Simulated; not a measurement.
Reactions of `C=N[SiH2]N`.

Computed with an electronic-structure code on PBE0-D4/def2-TZVP structures; ΔE is electronic, products minus reactants. CBS: MP2 limit from def2 TZ/QZ plus the TZ coupled-cluster correction, frozen cores. This one scheme is used for every species. def2 core potentials past Kr. For Ge, I outer-core shells are correlated without core-valence functions, which leaves a few kJ/mol of doubt a bond. Scalar relativity is left out up to krypton. One conformer a species, not always the lowest.

(1) Order these by ΔE at CCSD(T)/CBS, lowest first. (Estimate.)
A. `C=N[SiH2]N` + `N[SiH3]` → `C=N[SiH2]N[SiH3]` + NH₃
B. `C=N[SiH2]N` + HI → `N[SiH2]I` + `C=N`
C. `C=N[SiH2]N` + CH₃NH₂ → `C=N[SiH2]NC` + NH₃
D. `C=N[SiH2]N` → `N=C[SiH2]N`
E. `C=N[SiH2]N` + H–F → `C=N[SiH2]F` + NH₃
F. `C=N[SiH2]N` + `C=N[CH](F)[GeH3]` → `C=NC(F)[SiH2]N` + `C=[N][GeH3]`
G. `C=N[SiH2]N` + `O[SiH3]` → `C=N[SiH2]O[SiH3]` + NH₃
H. `C=N[SiH2]N` + `[SH][GeH3]` → `N[SiH2][S][GeH3]` + `C=N`

Largest T1 diagnostic: 0.013, for `C=N[SiH2]F`.

Answers

(1) E (-0.92 eV), G (-0.69 eV), B (-0.55 eV), H (-0.29 eV), A (-0.15 eV), C (-0.04 eV), F (+0.19 eV), D (+0.57 eV).

Wall times of runs on species here: PBE0-D4/def2-TZVP vibrational analysis (16 runs), 1.2 s to 6.4 min each. They ran on 2 to 4 threads of various AMD EPYC, Arm Neoverse and Intel Xeon processors (where recorded). Some shared hosts; development build.
